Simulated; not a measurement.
Reactions of C5H8 (`C=CC=CC`).

Calculated with an electronic-structure code (gas phase, PBE0-D4/def2-TZVP geometries, no zero-point term in ΔE). CBS: MP2 limit from def2 TZ/QZ plus the TZ coupled-cluster correction, frozen cores. This one scheme is used for every species. Double bonds are as drawn, so ΔE can hold a change between cis and trans. DFT in def2-TZVPP. One conformer a species, not always the lowest.

| reaction | CCSD(T)/CBS(def2) (kJ/mol) |
| --- | --- |
| `C=C/C=C/C` + `BN` → `BNC=C` + propene | ? |
| `C=C/C=C/C` + `O/C=C\Cl` → `CO/C=C/Cl` + `C=CC=C` | 77 |
| `C=C/C=C/C` + `O[SiH](O)F` → `CO[SiH](O)F` + `C=CC=C` | 69 |
| `C=C/C=C/C` → `C=CC1CC1` | ? |
| `C=C/C=C/C` + H₂O → `C/C=C/O` + ethylene | 65 |
| `C=C/C=C/C` + `OB(O)Cl` → `C=COB(O)Cl` + propene | 64 |
| `C=C/C=C/C` → `CC=C=CC` | 57 |
| `C=C/C=C/C` + H₂ → propene + ethylene | -23 |

Question: Fill in the missing values. (Estimate.)

Answer: The calculation gave: `C=C/C=C/C` + `BN` → `BNC=C` + propene: +33.1 kJ/mol; `C=C/C=C/C` → `C=CC1CC1`: +45.2 kJ/mol.

Largest T1 diagnostic: 0.013, for `BNC=C`.

Wall times of runs on species here: PBE0-D4/def2-TZVP vibrational analysis (15 runs), 0.15 s to 4 min each. They ran on 2 to 4 threads of various AMD EPYC, Arm Neoverse and Intel Xeon processors (where recorded). Some shared hosts; development build.
